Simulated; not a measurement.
Two members of one family ((ring)TiCl3), computed with an electronic-structure code in the gas phase. The two geometries come from different levels. Binding counts from free atoms in the multiplicity of their measured ground term, without zero-point energy. Names give formal oxidation states. A dash marks a value that wasn't run or was left out as unsound. The structures are stationary points that may keep the symmetry of their start.

First: Ti(C5H4CCH)Cl3 (singlet, charge 0, PBE0-D4/def2-SVP geometry).

Cartesian coordinates in Å:
```
Ti 0.834 -1.150 -0.089
C -0.695 0.586 0.278
C -1.706 0.388 1.253
C -2.577 0.232 2.082
C -0.774 0.232 -1.103
C 0.468 0.522 -1.698
C 1.323 1.062 -0.701
C 0.611 1.112 0.512
H -3.345 0.085 2.820
H -1.635 -0.228 -1.583
H 0.746 0.315 -2.730
H 2.367 1.339 -0.841
H 0.989 1.442 1.477
Cl 1.528 -1.394 1.984
Cl 2.538 -1.814 -1.317
Cl -0.673 -2.729 -0.343
```

| level | HOMO (eV) | LUMO (eV) | gap (eV) | binding per atom (eV) |
| --- | --- | --- | --- | --- |
| PBE-D4/def2-SVP | -6.30 | -3.67 | 2.63 | 5.14 |
| PBE-D4/def2-TZVP | -6.40 | -3.78 | 2.63 | – |
| r2SCAN-D4/def2-TZVP | -6.61 | -3.77 | 2.85 | – |
| r2SCANh-D4/def2-TZVP | -7.01 | -3.44 | 3.56 | – |
| PBE0-D4/def2-SVP | -7.43 | -2.95 | 4.48 | 4.96 |

Metal–donor distances: 5 × C 2.34 to 2.35 Å, 3 × Cl 2.20 Å.

Second: Ti(C5H4CF3)Cl3 (singlet, charge 0, PBE-D4/def2-SVP geometry).

```xyz
17

Ti    1.225    0.910    0.000
C    -0.490   -0.714    0.173
C    -0.293   -2.010    0.910
F     0.319   -1.816    2.098
F    -1.492   -2.592    1.165
F     0.439   -2.882    0.189
C    -0.999    0.491    0.742
C    -1.063    1.458   -0.297
C    -0.619    0.844   -1.510
C    -0.271   -0.502   -1.224
H    -1.243    0.648    1.798
H    -1.352    2.510   -0.180
H    -0.513    1.342   -2.480
H     0.146   -1.237   -1.920
Cl    2.760   -0.619   -0.423
Cl    1.577    1.480    2.104
Cl    1.868    2.690   -1.146
```

Q: Estimate how these quantities change from the first to the second (second minus first).

A: 
```json
{"level": "PBE-D4/def2-SVP", "Δ HOMO (eV)": "-0.58", "Δ LUMO (eV)": "-0.29", "Δ gap (eV)": "0.29", "Δ binding per atom (eV)": "-0.12"}
{"level": "PBE-D4/def2-TZVP", "Δ HOMO (eV)": "-0.60", "Δ LUMO (eV)": "-0.29", "Δ gap (eV)": "0.32", "Δ binding per atom (eV)": "–"}
{"level": "r2SCAN-D4/def2-TZVP", "Δ HOMO (eV)": "-0.67", "Δ LUMO (eV)": "-0.30", "Δ gap (eV)": "0.36", "Δ binding per atom (eV)": "–"}
{"level": "r2SCANh-D4/def2-TZVP", "Δ HOMO (eV)": "-0.70", "Δ LUMO (eV)": "-0.30", "Δ gap (eV)": "0.40", "Δ binding per atom (eV)": "–"}
{"level": "PBE0-D4/def2-SVP", "Δ HOMO (eV)": "-0.70", "Δ LUMO (eV)": "-0.31", "Δ gap (eV)": "0.38", "Δ binding per atom (eV)": "-0.15"}
```

Metal–donor distances: 5 × C 2.37 to 2.39 Å, 3 × Cl 2.21 Å.

Time and hardware: 20 timed runs behind this (inputs of 16 to 17 atoms) took 2.5 s to 2.1 min of wall time each (median 13 s), on 2 to 4 threads of AMD EPYC 7R13 or Arm Neoverse V2, plus one NVIDIA H100 GPU for 7 of the runs. Of these: PBE-D4/def2-SVP single point (2 runs, 16 to 17 atoms), 4.7 to 8.1 s each on 2 to 4 threads; PBE0-D4/def2-SVP single point (2 runs, 16 to 17 atoms), 7.5 to 14 s each on 2 to 4 threads; PBE-D4/def2-SVP relaxation (17 atoms), 30 s on one NVIDIA H100 GPU, with 2 threads; PBE0-D4/def2-SVP relaxation (16 atoms), 57 s on 4 threads. The times give a sense of scale, and aren't a controlled comparison. The hosts and some GPUs were shared, and the program was a development build.
